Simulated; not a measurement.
Species: Te7+. Configuration: [Kr] 4d9.

Method: scalar-relativistic Kohn-Sham, TASK exchange with Perdew-Wang LDA correlation, spin-polarised, spherical densities, finite nucleus; open shells are filled with parallel spins first (spin-orbit coupling, left out, can overturn this in heavy ions); meta-GGA in the generalised Kohn-Sham scheme; Fermi nuclear charge, rms radius 4.7423 fm; computed with a radial shooting solver on a logarithmic mesh with Libxc functionals.

Energy parts (eV):
part                       energy
total                 -184526.268
kinetic                193318.364
electron-nucleus      -441928.294
Hartree                 68754.032
exchange-correlation    -4670.370

Orbitals (lengths in bohr, moments of r in powers of bohr):
| orbital | occ. | eigenvalue (eV) | <r> |
|---|---|---|---|
| 1s down | 1 | -31788.16 | 0.02784 |
| 1s up | 1 | -31788.16 | 0.02784 |
| 2s up | 1 | -4982.013 | 0.1200 |
| 2s down | 1 | -4981.505 | 0.1200 |
| 2p up | 3 | -4481.419 | 0.1049 |
| 2p down | 3 | -4481.027 | 0.1048 |
| 3s up | 1 | -1078.329 | 0.3221 |
| 3s down | 1 | -1078.102 | 0.3220 |
| 3p up | 3 | -914.8197 | 0.3201 |
| 3p down | 3 | -914.5516 | 0.3200 |
| 3d up | 5 | -667.0656 | 0.2965 |
| 3d down | 5 | -666.6211 | 0.2965 |
| 4s up | 1 | -266.6040 | 0.7616 |
| 4s down | 1 | -265.2891 | 0.7617 |
| 4p up | 3 | -214.8274 | 0.8109 |
| 4p down | 3 | -213.4719 | 0.8112 |
| 4d up | 5 | -137.5453 | 0.9145 |
| 4d down | 4 | -136.1120 | 0.9155 |

The highest occupied level is 4d down at -136.11 eV. For comparison, the ionisation energy in NIST's Atomic Spectra Database is 143 eV (theoretical). In exact Kohn-Sham theory the highest level is minus the ionisation energy, but local and semilocal functionals leave it too shallow, through self-interaction and a potential that decays too fast; potentials with the right tail come closer.

The calculation behind this needed 0.25 s of wall time on one thread (processor not recorded).
